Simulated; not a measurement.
Coulomb parameter of the 6d shell of neutral dubnium in the model configuration [Rn] 5f14 6d4 7s1, as a second difference U = [E(n + 0.25) + E(n - 0.25) - 2 E(n)] / (0.25)^2 with all orbitals relaxed. "Bare": the charge of the atom changes with n. "Screened": the 7s shell takes up the change at fixed total charge, which measures U(6d,6d) + U(7s,7s) - 2 U(6d,7s). Method: scalar-relativistic Kohn-Sham, r2SCAN, spin-unpolarised, spherical densities, finite nucleus; meta-GGA in the generalised Kohn-Sham scheme; Fermi nuclear charge, rms radius 5.96 fm (estimated from 0.836 A^(1/3) + 0.57 fm); computed with a radial shooting solver on a logarithmic mesh with Libxc functionals.

case                      configuration  E - E(n) (eV)
start                 [Rn] 5f14 6d4 7s1          0.000
bare +0.25         [Rn] 5f14 6d4.25 7s1         -0.419
bare -0.25         [Rn] 5f14 6d3.75 7s1          0.805
screened +0.25  [Rn] 5f14 6d4.25 7s0.75          0.913
screened -0.25  [Rn] 5f14 6d3.75 7s1.25         -0.914

U(bare) = 6.185 eV, U(screened by 7s) = -0.029 eV, against the Slater integral F0(6d,6d) = 9.483 eV with frozen orbitals. The step up makes a negative ion, whose loosely bound charge lowers the bare value.

Timing: 5 timed runs behind this took 0.19 to 0.21 s of wall time each (median 0.2 s), on one thread (processor not recorded).
